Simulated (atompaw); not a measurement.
**Pseudopotential generation for zinc (Zn): PAW (atompaw), LDA (PW92), scalar-relativistic.**

```
Element                 : Zn (Z = 30)
Generator               : atompaw 4.2.0.5
Type                    : PAW
Functional              : LDA (PW92)
Relativity              : scalar-relativistic
Frozen core             : [Ne] 3s2
Valence charge          : 18
Reference configuration : 3p6 3d10 4s2 4p0
Partial waves           : 4s (bound): rc 2.55 bohr; 4s channel at 3.75 Ry: rc 2.55 bohr; 3p (bound): rc 0.85 bohr; 4p (bound, empty): rc 2.55 bohr; 3d (bound): rc 0.90 bohr; 3d channel at -0.35 Ry: rc 0.90 bohr
Local potential         : bessel scheme, radius 2.15 bohr
Core correction         : smooth core density matched at 2.30 bohr
Augmentation charge     : besselshape compensation charge, radius 2.00 bohr; PAW radius 2.55 bohr; waves and projectors: custom polynom2 7 10 vanderbiltortho
```

All-electron outer shells of the reference configuration (LDA (PW92), scalar-relativistic, ld1.x):

```tsv
shell	level (eV)	outermost node (bohr)	outermost maximum (bohr)
2p	-1003.45	–	0.15
3s	-128.63	0.28	0.59
3p	-83.26	0.25	0.59
3d	-10.42	–	0.56
4s	-6.22	0.85	2.09
4p	-1.23	0.92	3.04
```

(1) Is the overlap operator S = 1 + Σ q|β⟩⟨β| positive definite (Bessel basis up to 400 Ry)?

A Bessel basis up to 400 Ry misses an occupied level by 1.58 Ry, so cutoffs and ghosts were not judged.

Answers

(1) Yes: its lowest eigenvalue is 0.68 (p channel).

Time and hardware: the atompaw run behind this took 9.7 s of wall time on one thread (processor not recorded).
